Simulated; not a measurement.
Ionisation ladder of rhenium, from Re LXVII to Re LXXV. Each ion is in the ground configuration listed by NIST, and IE = E(next ion) - E(this ion), with E = 0 for the bare nucleus. All-electron calculation, scalar-relativistic Kohn-Sham, PBEsol, spin-polarised, spherical densities, finite nucleus; open shells are filled with parallel spins first (spin-orbit coupling, left out, can overturn this in heavy ions); Fermi nuclear charge, rms radius 5.3698 fm. Program: a radial shooting solver on a logarithmic mesh with Libxc functionals.

| species | configuration | E (hartree) | IE, Delta-SCF (eV) | -e(HOMO) (eV) | HOMO | <r> HOMO (bohr) | IE, NIST (eV) | kind | error (eV) |
|---|---|---|---|---|---|---|---|---|---|
| Re LXVII | [He] 2s2 2p5 | -10779.5025 | 16850.8 | 16691.5 | 2p down | 0.0666 | 16410 | theory | +440.8 |
| Re LXVIII | [He] 2s2 2p4 | -10160.2483 | 17178.6 | 17023.2 | 2p down | 0.0663 | 16780 | theory | +398.6 |
| Re LXIX | [He] 2s2 2p3 | -9528.9460 | 17624.3 | 17457.4 | 2p up | 0.0657 | 17120 | theory | +504.3 |
| Re LXX | [He] 2s2 2p2 | -8881.2656 | 17968.4 | 17802.7 | 2p up | 0.0654 | 19000 | theory | -1031.6 |
| Re LXXI | [He] 2s2 2p1 | -8220.9388 | 18305.7 | 18144.1 | 2p up | 0.0650 | 19420 | theory | -1114.3 |
| Re LXXII | [He] 2s2 | -7548.2155 | 19995.6 | 19868.6 | 2s | 0.0731 | 19950 | theory | +45.6 |
| Re LXXIII | [He] 2s1 | -6813.3905 | 20335 | 20206 | 2s up | 0.0728 | 20297.4 | theory | +38.0 |
| Re LXXIV | [He] | -6066.0768 | 81811 | 81288 | 1s | 0.0180 | 81556.6 | theory | +254.6 |
| Re LXXV | 1s1 | -3059.5719 | 83255 | 82728 | 1s up | 0.0178 | 83162.4 | theory | +92.8 |

Reference values: NIST Atomic Spectra Database (exp. = measured, semi-emp. = semi-empirical, theory = theoretical value adopted there). The ionisation energy per charge of the ion left behind rises most, in proportion, at Re LXXIV ([He]), from 278.57 to 1105.6 eV. Open shells are spherical and high-spin; term and fine-structure splittings are not resolved. Spin-orbit splitting is averaged out at the scalar-relativistic level.

Cost: 9 timed runs behind this needed 0.03 to 0.09 s of wall time each (median 0.07 s), on one thread (processor not recorded).
